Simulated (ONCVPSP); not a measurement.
Pseudopotential generation for At: ONCV, PBEsol, scalar-relativistic.

ONCVPSP 4.0.1 was run on this input:

```
# ATOM AND REFERENCE CONFIGURATION
# atsym  z   nc   nv     iexc    psfile
  At 85.00   12    3  -116133      upf
#
#   n    l    f
    1    0    2.00
    2    0    2.00
    2    1    6.00
    3    0    2.00
    3    1    6.00
    3    2   10.00
    4    0    2.00
    4    1    6.00
    4    2   10.00
    4    3   14.00
    5    0    2.00
    5    1    6.00
    5    2   10.00
    6    0    2.00
    6    1    3.00
#
# PSEUDOPOTENTIAL AND OPTIMIZATION
# lmax
    2
#
#   l,   rc,      ep,       ncon, nbas, qcut
    0    1.40    0.00    3    7    3.80
    1    2.00    0.00    3    6    4.70
    2    1.60    0.00    4    9   10.90
#
# LOCAL POTENTIAL
# lloc, lpopt,  rc(5),   dvloc0
    4    5    1.15    0.00
#
# VANDERBILT-KLEINMAN-BYLANDER PROJECTORs
# l, nproj, debl
    0    2    1.20
    1    2    2.20
    2    1    3.80
#
# MODEL CORE CHARGE
# icmod, fcfact, rcfact
    2    0.60    0.85
#
# LOG DERIVATIVE ANALYSIS
# epsh1, epsh2, depsh
   -4.00    5.00    0.02
#
# OUTPUT GRID
# rlmax, drl
    6.00    0.01
#
# TEST CONFIGURATIONS
# ncnf
    4
# nvcnf
#   n    l    f
    3
    5    2   10.00
    6    0    2.00
    6    1    5.00
#
    3
    5    2   10.00
    6    0    2.00
    6    1    4.00
#
    3
    5    2   10.00
    6    0    2.00
    6    1    2.00
#
    3
    5    2   10.00
    6    0    1.00
    6    1    6.00
#
```

Command:

```bash
oncvpsp.x < At.dat > At.out
```

Resulting log (shortened: citation, most of the input echo, consistency checks and plot data are left out):

```
ONCVPSP  (Optimized Norm-Conservinng Vanderbilt PSeudopotential)
scalar-relativistic version 4.0.1

#   n    l    f        energy (Ha)
    1    0    2.00    -3.5254358E+03
    2    0    2.00    -6.3971147E+02
    2    1    6.00    -5.4405244E+02
    3    0    2.00    -1.5661070E+02
    3    1    6.00    -1.2948378E+02
    3    2   10.00    -1.0312173E+02
    4    0    2.00    -3.7413215E+01
    4    1    6.00    -2.8532092E+01
    4    2   10.00    -1.8659802E+01
    4    3   14.00    -7.8567744E+00
    5    0    2.00    -7.5598091E+00
    5    1    6.00    -4.9958407E+00
    5    2   10.00    -2.1553335E+00
    6    0    2.00    -1.3721693E+00
    6    1    3.00    -8.5022248E-01

Reference configufation results
  iterations    22
  all-electron total energy (Ha)   -2.28609156D+04

Begin loop to  construct optimized pseudo wave functions
and semi-local pseudopoentials for all angular momenta

WARNING wellstate: negative energy specified for n= 7 l=  0
WARNING scattering state with energy  0.25000000
WARNING will be used for the first projector

   Wellstate for l =  0  n =  8
     eigenvalue =   0.2500
     asymptotic potential =   0.7500
     half-point radius =  5.6937

Calculating optimized projector #   1

 for l=   0

    Fraction of norm inside rc  0.189859
    Optimizing pswf for qcut=   3.79 a_B^-1,  ecut=   7.18 Ha
    Residual kinetic energy error=  1.87D-02 Ha

    Energy error per electron        Cutoff
         Ha          eV             Ha
         0.01000     0.27211       24.77
         0.00100     0.02721       80.03
         0.00010     0.00272       96.31

Calculating optimized projector #   2

 for l=   0

    Fraction of norm inside rc  0.035849
    Optimizing pswf for qcut=   3.79 a_B^-1,  ecut=   7.18 Ha
    Residual kinetic energy error=  3.87D-03 Ha

    Energy error per electron        Cutoff
         Ha          eV             Ha
         0.01000     0.27211        6.16
         0.00100     0.02721       12.02
         0.00010     0.00272      106.67
         0.00001     0.00027      126.34

   Wellstate for l =  1  n =  8
     eigenvalue =   1.3498
     asymptotic potential =   1.8498
     half-point radius =  3.9717

Calculating optimized projector #   1

 for l=   1

    Fraction of norm inside rc  0.348688
    Optimizing pswf for qcut=   4.71 a_B^-1,  ecut=  11.09 Ha
    Residual kinetic energy error=  3.00D-05 Ha

    Energy error per electron        Cutoff
         Ha          eV             Ha
         0.01000     0.27211        5.70
         0.00100     0.02721        8.30
         0.00010     0.00272       10.23
         0.00001     0.00027       15.45

Calculating optimized projector #   2

 for l=   1

    Fraction of norm inside rc  0.087120
    Optimizing pswf for qcut=   4.71 a_B^-1,  ecut=  11.09 Ha
    Residual kinetic energy error=  3.05D-04 Ha

    Energy error per electron        Cutoff
         Ha          eV             Ha
         0.01000     0.27211        6.88
         0.00100     0.02721        9.24
         0.00010     0.00272       35.78
         0.00001     0.00027       59.84

Calculating optimized projector #   1

 for l=   2

    Fraction of norm inside rc  0.880628
    Optimizing pswf for qcut=  10.91 a_B^-1,  ecut=  59.48 Ha
    Residual kinetic energy error=  6.06D-09 Ha

    Energy error per electron        Cutoff
         Ha          eV             Ha
         0.01000     0.27211       25.82
         0.00100     0.02721       32.76
         0.00010     0.00272       38.99
         0.00001     0.00027       44.54

Construct Vanderbilt / Kleinmman-Bylander projectors

B matrix Hermiticity error, ll=   0
   1   2   -1.1729E-04

  Orthonormal projector coefficients  2.7428E+01  8.2285E+00

B matrix Hermiticity error, ll=   1
   1   2   -1.6649E-04

  Orthonormal projector coefficients  8.5927E+00  8.4933E-01

Model core correction analysis
  based on d2Exc/dn_idn_j

d2excae - all-electron derivatives

   -2.151428D-02   -9.351590D-03   -4.780706D-03
   -9.351216D-03   -2.457377D-02   -2.115952D-02
   -4.780459D-03   -2.115838D-02   -2.556960D-02

d2excps - pseudofunction derivatives with no core correction

   -3.419317D-02   -1.219813D-02   -5.866424D-03
   -1.219782D-02   -2.528060D-02   -2.188053D-02
   -5.866243D-03   -2.187947D-02   -2.589784D-02

rms 2nd derivative error    4.484108E-03

amplitude prefactor, scale prefactor
    7.2086    1.2890

d2excps - pseudofunction derivatives with core correction

   -2.219094D-02   -1.073775D-02   -5.523722D-03
   -1.073736D-02   -2.515774D-02   -2.191495D-02
   -5.523514D-03   -2.191383D-02   -2.595446D-02

rms 2nd derivative error    8.841449E-04

Pseudoatom total energy  -95.274059

Diagnostic tests using Vanderbilt-Kleinman-Bylander pseudopotentials
  1 or more projectors used as specified by nproj input data

   l    rcore       rmatch      e in        delta e   norm test  slope test

   0   1.4040131   1.4466420  -1.3721693  -0.0001014   1.0000030   1.0003336
run_diag: lschvkbbe ERROR   2   1   0  60  2.49999992E-01  1.74999993E-01
   0   1.4040131   1.4466420   0.2500000  -0.0750000   0.0392601   0.0454946

   1   2.0102497   2.0712853  -0.8502225  -0.0000054   1.0000405   0.9967791
   1   2.0102497   2.0712853   1.3497775   0.0000500   1.0003506   1.0003506

   2   1.6014993   1.6501243  -2.1553335  -0.0000076   0.9999915   1.0000098

 Testing for bound ghosts
   n   l    E NL Schr. Eq   E Basis Diag.   E Cutoff

       0                       -6.408888    131.33  WARNING - GHOST(-)
   1   0       -1.372271       -1.363813    131.33

       1                       -2.838612     37.80  WARNING - GHOST(-)
   2   1       -0.850228       -0.848850     37.80

   3   2       -2.155341       -2.155332    134.90

 Testing for highly-localized positive-energy ghosts
       l    <radius>/rc     E Basis Diag.   E Cutoff

       0        0.410772       10.932176    131.33  WARNING - GHOST(+)

Test configuration 0

   n   l     f        eae           eps        diff
   1   0  2.0000-3525.43579402
   2   0  2.0000 -639.71147259
   2   1  6.0000 -544.05244467
   3   0  2.0000 -156.61069991
   3   1  6.0000 -129.48378170
   3   2 10.0000 -103.12172521
   4   0  2.0000  -37.41321518
   4   1  6.0000  -28.53209197
   4   2 10.0000  -18.65980205
   4   3 14.0000   -7.85677438
   5   0  2.0000   -7.55980907
   5   1  6.0000   -4.99584070
   5   2 10.0000   -2.15533351   -2.15534107   -7.56D-06
   6   0  2.0000   -1.37216931   -1.37227075   -1.01D-04
   6   1  3.0000   -0.85022248   -0.85022791   -5.44D-06

    Total energies and differences
      AE_ref= -2.28609156D+04  AE_tst= -2.28609156D+04  dif=  0.00D+00
      PS_ref= -9.52740585D+01  PS_tst= -9.52740585D+01  dif=  9.95D-14
      PSP excitation error= -9.95D-14

Test configuration 1

   n   l     f        eae           eps        diff
   1   0  2.0000-3524.72213535
   2   0  2.0000 -639.00074439
   2   1  6.0000 -543.34148394
   3   0  2.0000 -155.90119761
   3   1  6.0000 -128.77426620
   3   2 10.0000 -102.41224829
   4   0  2.0000  -36.70466288
   4   1  6.0000  -27.82366219
   4   2 10.0000  -17.95153008
   4   3 14.0000   -7.14867247
   5   0  2.0000   -6.85459609
   5   1  6.0000   -4.29153009
   5   2 10.0000   -1.45522405   -1.45962729   -4.40D-03
   6   0  2.0000   -0.71423408   -0.71471153   -4.77D-04
   6   1  5.0000   -0.24596091   -0.24592267    3.82D-05

    Total energies and differences
      AE_ref= -2.28609156D+04  AE_tst= -2.28619915D+04  dif= -1.08D+00
      PS_ref= -9.52740585D+01  PS_tst= -9.63504608D+01  dif= -1.08D+00
      PSP excitation error=  5.18D-04

Test configuration 2

   n   l     f        eae           eps        diff
   1   0  2.0000-3525.05645504
   2   0  2.0000 -639.33403153
   2   1  6.0000 -543.67485545
   3   0  2.0000 -156.23406634
   3   1  6.0000 -129.10714042
   3   2 10.0000 -102.74510559
   4   0  2.0000  -37.03721858
   4   1  6.0000  -28.15617840
   4   2 10.0000  -18.28399340
   4   3 14.0000   -7.48107845
   5   0  2.0000   -7.18604563
   5   1  6.0000   -4.62269898
   5   2 10.0000   -1.78494002   -1.78763721   -2.70D-03
   6   0  2.0000   -1.02701380   -1.02735472   -3.41D-04
   6   1  4.0000   -0.53331150   -0.53330570    5.81D-06

    Total energies and differences
      AE_ref= -2.28609156D+04  AE_tst= -2.28616049D+04  dif= -6.89D-01
      PS_ref= -9.52740585D+01  PS_tst= -9.59637001D+01  dif= -6.90D-01
      PSP excitation error=  3.52D-04

Test configuration 3

   n   l     f        eae           eps        diff
   1   0  2.0000-3525.85280069
   2   0  2.0000 -640.12562685
   2   1  6.0000 -544.46681696
   3   0  2.0000 -157.02360211
   3   1  6.0000 -129.89669355
   3   2 10.0000 -103.53461309
   4   0  2.0000  -37.82510325
   4   1  6.0000  -28.94384619
   4   2 10.0000  -19.07139203
   4   3 14.0000   -8.26818877
   5   0  2.0000   -7.96817017
   5   1  6.0000   -5.40317430
   5   2 10.0000   -2.55847250   -2.55473087    3.74D-03
   6   0  2.0000   -1.74204261   -1.74171589    3.27D-04
   6   1  2.0000   -1.18981852   -1.18972818    9.03D-05

    Total energies and differences
      AE_ref= -2.28609156D+04  AE_tst= -2.28598978D+04  dif=  1.02D+00
      PS_ref= -9.52740585D+01  PS_tst= -9.42557374D+01  dif=  1.02D+00
      PSP excitation error= -4.92D-04

Test configuration 4

   n   l     f        eae           eps        diff
   1   0  2.0000-3524.78593167
   2   0  2.0000 -639.06347597
   2   1  6.0000 -543.40405164
   3   0  2.0000 -155.96448776
   3   1  6.0000 -128.83752908
   3   2 10.0000 -102.47543928
   4   0  2.0000  -36.76802062
   4   1  6.0000  -27.88694125
   4   2 10.0000  -18.01471216
   4   3 14.0000   -7.21181998
   5   0  2.0000   -6.91660803
   5   1  6.0000   -4.35264749
   5   2 10.0000   -1.51198570   -1.51981392   -7.83D-03
   6   0  1.0000   -0.74901775   -0.75008007   -1.06D-03
   6   1  6.0000   -0.26877260   -0.26861241    1.60D-04

    Total energies and differences
      AE_ref= -2.28609156D+04  AE_tst= -2.28615172D+04  dif= -6.02D-01
      PS_ref= -9.52740585D+01  PS_tst= -9.58752810D+01  dif= -6.01D-01
      PSP excitation error= -4.24D-04
```

Note: ghosts flagged at negative energy: s at -174.4 eV, p at -77.2 eV; GHOST(+) flagged for s at 297.5 eV. A true bound ghost makes a file unfit for plane-wave use.

The run took about 5.2 s on one core of a shared server CPU.
